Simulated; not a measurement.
`CC#[N+][In-]([OH])([OH])[OH]`. Total charge 0; spin multiplicity 1. In: def2 effective core potential. Geometry: relaxed with PBE0-D4/def2-TZVP. It is one conformer, not always the lowest.

```xyz
13

C    -1.715    2.541   -0.197
C    -0.911    1.347   -0.089
N    -0.275    0.401   -0.005
In    1.042   -1.543    0.121
O     2.426   -0.837    1.370
O     1.483   -1.656   -1.821
O    -0.364   -2.756    0.849
H    -2.770    2.284   -0.089
H    -1.433    3.245    0.587
H    -1.555    3.004   -1.172
H     2.336   -1.223    2.244
H     2.402   -1.431   -1.982
H    -0.667   -3.377    0.184
```

What is the dipole moment at B3LYP/def2-TZVPP? (Best estimate.)

The calculation gave: 7.11 D, with components (-3.97, 5.88, -0.47) D in this frame, pointing from negative to positive charge.

And with PBE, r2SCAN, ωB97M-V? (Estimate.)

Computed: PBE 7.02 D, r2SCAN 7.19 D, ωB97M-V 7.14 D.

Give the Mulliken charges with B3LYP, r2SCAN, ωB97M-V in def2-TZVPP. (Estimate.)

The program gave:
| atom | B3LYP | r2SCAN | ωB97M-V |
| --- | --- | --- | --- |
| C1 | -0.12 | 0.00 | -0.17 |
| C2 | -0.06 | -0.04 | 0.01 |
| N3 | -0.03 | -0.07 | -0.10 |
| In4 | 0.97 | 0.97 | 0.98 |
| O5 | -0.56 | -0.57 | -0.55 |
| O6 | -0.56 | -0.58 | -0.55 |
| O7 | -0.56 | -0.57 | -0.55 |
| H8 | 0.13 | 0.10 | 0.15 |
| H9 | 0.13 | 0.10 | 0.15 |
| H10 | 0.13 | 0.10 | 0.15 |
| H11 | 0.17 | 0.19 | 0.16 |
| H12 | 0.17 | 0.19 | 0.16 |
| H13 | 0.17 | 0.19 | 0.16 |

B3LYP here is the variant with VWN-RPA as its local correlation; programs differ in this.

Wall-clock times of runs on this molecule (13 atoms): PBE0-D4/def2-TZVPP single point, 8 s; B97M-V/def2-TZVPP single point, 18 s; wB97M-V/def2-TZVPP single point, 28 s; PBE0-D4/def2-TZVP relaxation, 51 s; PBE0-D4/def2-TZVP vibrational analysis, 11 min. They ran on 4 threads of Arm Neoverse V1. The hosts were shared, and the program was a development build.
